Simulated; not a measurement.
Breaking the Pb1–H2 bond in BrHPb (SMILES [Br][PbH]) (multiplicity 1 held, fragments rigid). Energies count from the point at 1.861 Å.
Geometry at that point (charge 0, multiplicity 1):
```xyz
3

Pb    -0.4437    -0.3661     0.5314
H     -1.6410    -0.9649    -0.7610
Br     1.0864     0.8854    -1.2232
```

Restricted levels (R-, RO-) in cc, def2 and unpolarised 6-31G sets keep to the state of the molecule at rest. U- levels take the lowest unrestricted solution at each point, which mixes spins at long bonds. Curves can end on different states.

Cores are frozen in the correlated methods. Filled d and f shells under p-block atoms count as core.

Run with an electronic-structure code. Values without a source in brackets are computed. In def2 rows elements past Kr take small-core potentials, without spin–orbit coupling.

Question: One of these levels gives 547.8 kJ/mol for the energy at R = 5.954 Å. Which?
(A) R-CCSD(T)/def2-SVP
(B) R-HF/def2-SVP
(C) U-CCSD/def2-SVP

Answer: B, R-HF/def2-SVP. The others give 226.9 (U-CCSD/def2-SVP), 180.0 (R-CCSD(T)/def2-SVP). With the bond this far stretched a closed-shell reference fails: R-HF ends far too high and R-CCSD(T) falls too low as its triples correction overshoots, so both values are failures of the method and not the bond's true energy.

Doubts at one or more of the structures used: a restricted determinant that unrestricted orbitals would lower (R-HF/def2-SVP, R-CCSD(T)/def2-SVP); a spin-contaminated determinant (U-CCSD/def2-SVP); other coupled-cluster roots lie near (R-CCSD(T)/def2-SVP); T1 above 0.05 (R-CCSD(T)/def2-SVP).
